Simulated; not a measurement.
Reaction (formal exchange of groups at the Se–B bond): `ClBB[SeH]` + `[AlH2][CH2][SiH3]` → `[AlH2][CH2][SiH2][SeH]` + `BBCl`

Calculated with an electronic-structure code (gas phase, PBE0-D4/def2-TZVP geometries, no zero-point term in ΔE). CBS: MP2 limit from def2 TZ/QZ plus the TZ coupled-cluster correction, frozen cores. DFT in def2-TZVPP. HSE06 is defined as in plane-wave codes. For Se outer-core shells are correlated without core-valence functions, which leaves a few kJ/mol of doubt a bond. Scalar relativity is left out up to krypton. One conformer a species, not always the lowest. Close contacts that the SMILES don't draw, and that count in the energies: Se···Al 2.70 Å in `[AlH2][CH2][SiH2][SeH]`.

`ClBB[SeH]`:

Cartesian coordinates in Å:
```
Cl 2.042 -0.773 -1.417
B 0.412 -0.166 -1.238
B -0.114 0.354 0.254
Se -0.904 -0.867 1.485
H -0.240 -0.134 -2.240
H -0.022 1.497 0.588
H -1.173 0.090 2.568
```

`[AlH2][CH2][SiH3]`:

```xyz
10

Al    1.477    0.142    1.010
C    -0.423    0.287    0.604
Si   -0.869   -0.275   -1.118
H     2.052   -1.199    1.636
H     2.447    1.360    0.700
H    -0.998   -0.321    1.312
H    -0.744    1.329    0.708
H    -0.479   -1.700   -1.316
H    -0.137    0.533   -2.133
H    -2.326   -0.156   -1.403
```

`[AlH2][CH2][SiH2][SeH]`:

Cartesian coordinates in Å:
```
Al 0.693 -0.177 -1.400
C 0.876 -0.588 0.559
Si -0.430 0.537 1.175
Se -1.707 0.905 -0.779
H 0.323 -1.371 -2.383
H 1.453 1.127 -1.907
H 1.858 -0.365 0.981
H 0.628 -1.635 0.751
H -1.388 0.075 2.212
H 0.038 1.909 1.487
H -2.344 -0.417 -0.695
```

`BBCl`:

```xyz
6

B    -0.316   -0.231    0.785
B     0.117    0.146   -0.766
Cl    1.706    0.840   -1.027
H    -0.865    0.562    1.495
H    -0.087   -1.308    1.257
H    -0.556   -0.009   -1.743
```

```tsv
species	HSE06-D4 energy (Eh)
`ClBB[SeH]`	-2912.80461
`[AlH2][CH2][SiH3]`	-573.94742
`[AlH2][CH2][SiH2][SeH]`	-2975.27961
`BBCl`	-511.47646
```

**Question.** Work out ΔE.

**Answer.** ΔE = (-2975.27961) + (-511.47646) − (-2912.80461) − (-573.94742) = -0.00404 Eh = -0.11 eV. CCSD(T)/CBS gives -0.06 eV.

Largest T1 diagnostic among the species: 0.014.

From BLYP to BHLYP (50 % exact exchange), in def2-TZVPP and without D4, ΔE moves by −0.11 eV. The D4 term adds −0.08 eV with B3LYP and −0.04 eV with PBE0; it sums over pairs of atoms, weighted by their polarisabilities, and B3LYP, whose exchange is more repulsive, gets the larger term. Leaving LDA and LC-ωPBE aside and taking each functional with its dispersion term where it has one, the values, not all of them listed here, spread over 0.14 eV, from r2SCAN0-D4 to B2PLYP. LDA lies −0.06 eV from PBE without D4.

B3LYP here is the variant with VWN-RPA as its local correlation; programs differ in this.

Wall-clock times of runs on species here (6 to 11 atoms): LC-wPBE/def2-TZVPP single point (4 runs), 1.4 to 3.3 s each; PBE0-D4/def2-TZVPP single point (4 runs), 1.4 to 3.1 s each; r2SCAN0-D4/def2-TZVPP single point (4 runs), 2.6 to 6.5 s each; PBE0-D4/def2-TZVP relaxation (4 runs), 10 to 33 s each; CCSD(T)/def2-TZVPP single point (4 runs), 9 s to 1.9 min each; PBE0-D4/def2-TZVP vibrational analysis (4 runs), 34 s to 3.2 min each. They ran on 2 to 4 threads of various AMD EPYC, Arm Neoverse and Intel Xeon processors (where recorded). Some hosts were shared, so the times are rough. The program was a development build.
